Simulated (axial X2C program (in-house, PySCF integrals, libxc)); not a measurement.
Spin–orbit effects down a group: molecules with F, PBE0

Computed with an axial X2C code built on PySCF integrals, spin-free (one-electron X2C) or two-component (2c: spin–orbit coupling with atomic mean-field Coulomb and Gaunt terms, which also bring small scalar terms), in Dyall basis sets with cores contracted in-house; open shells are unrestricted.

Basis sets: As dyall-cv3z, F dyall-av3z, Mc dyall-cv3z, P dyall-v3z, Sb dyall-cv3z.

```csv
molecule,spin-free state,Re (Å),ωe (cm⁻¹),De (eV),2c state,Re 2c (Å),ωe 2c (cm⁻¹),De 2c (eV)
PF,"M_S = 1, Λ = 0",1.606,844.6,4.64,Ω = 1,1.606,844.4,4.64
AsF,"M_S = 1, Λ = 0",1.741,685.0,4.19,Ω = 1,1.742,684.3,4.18
SbF,"M_S = 1, Λ = 0",1.921,609.2,4.13,Ω = 1,1.923,606.7,4.07
McF,"M_S = 1, Λ = 0",2.142,512.3,3.74,Ω = 0,2.301,392.5,4.13
```

Problem. Work out the shifts from the spin-free to the two-component result.

Solution. 

```
molecule  2c state  ΔRe (Å)  Δωe (cm⁻¹)  ΔDe (eV)
      PF     Ω = 1    0.000        -0.2      0.00
     AsF     Ω = 1    0.001        -0.7     -0.01
     SbF     Ω = 1    0.002        -2.5     -0.06
     McF     Ω = 0    0.159      -119.8      0.39
```

Shifts of one unit in the last digit are rounding.

Each entry is the lowest single determinant of a limited PBE0 search at one distance. De goes to single-determinant-based atoms at the same level (for ions the charge split of lowest energy) and is withheld (n/a) where an atom does not fit its ground term or J level. Main or longest-lived isotopes. One determinant is a doubtful description, or other states lie close, for PF, AsF, SbF, McF; these need not be ground states, and all values refer to the states named. Some open-shell Ω = 0 determinants are out of reach, so the Ω given for PF, AsF, SbF need not be the lowest component. With several unpaired electrons the Ω given is that of one determinant, not necessarily of the lowest component. Some light 2c atoms are not at their ground J level, so De misses part of their lowering (0.04 eV or less). The functionals have no current term, which raises determinants with orbital currents.

Timing: 8 timed runs behind this (inputs of 2 atoms) took 2.1 to 13 s of wall time each (median 5 s), on one thread of Intel Xeon at 2.3 GHz. The hosts were shared, so the times are rough.
